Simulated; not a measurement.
The numbers below are computed, except where a source is named.
Species: Pa2+. Configuration: [Rn] 5f2 7p1 (not the ground configuration). Code: a radial shooting solver on a logarithmic mesh with Libxc functionals. Model: Dirac Kohn-Sham, PBE, spin-unpolarised, spherical densities, finite nucleus; open shells fill j = l - 1/2 first; Fermi nuclear charge, rms radius 5.6995 fm.

Unscreened Slater integrals over Kohn-Sham orbitals (eV). Large and small components are both included. Empty in this configuration: 5f7/2.

integral           value
F0(7p1/2,7p1/2)   5.9014
F0(7p1/2,5f5/2)   7.4208
G2(7p1/2,5f5/2)  0.51764
F0(7p1/2,6p3/2)   7.2273
G2(7p1/2,6p3/2)  0.55351
F0(7p1/2,6p1/2)   7.3328
G0(7p1/2,6p1/2)  0.34867
F0(7p1/2,5f7/2)   7.4014
G4(7p1/2,5f7/2)  0.48358
F0(5f5/2,5f5/2)   16.591
F2(5f5/2,5f5/2)   8.1093
F4(5f5/2,5f5/2)   5.2258
F0(5f5/2,6p3/2)   14.107
F2(5f5/2,6p3/2)   6.5195
G2(5f5/2,6p3/2)   4.7003
G4(5f5/2,6p3/2)   3.4109
F0(5f5/2,6p1/2)   15.275
G2(5f5/2,6p1/2)   5.8644
F0(5f5/2,5f7/2)   16.379
F2(5f5/2,5f7/2)   7.9951
F4(5f5/2,5f7/2)   5.1484
G2(5f5/2,5f7/2)   7.9878
G4(5f5/2,5f7/2)   5.1447
G6(5f5/2,5f7/2)   3.7488
F0(6p3/2,6p3/2)   12.888
F2(6p3/2,6p3/2)   7.0720
F0(6p3/2,6p1/2)   13.617
G2(6p3/2,6p1/2)   7.0864
F0(6p3/2,5f7/2)   13.989
F2(6p3/2,5f7/2)   6.5338
G2(6p3/2,5f7/2)   4.8106
G4(6p3/2,5f7/2)   3.4750
F0(6p1/2,6p1/2)   14.550
F0(6p1/2,5f7/2)   15.123
G4(6p1/2,5f7/2)   4.2134
F0(5f7/2,5f7/2)   16.174
F2(5f7/2,5f7/2)   7.8898
F4(5f7/2,5f7/2)   5.0780
F6(5f7/2,5f7/2)   3.6990

Time and hardware: the calculation behind this took 0.16 s of wall time on one thread (processor not recorded).
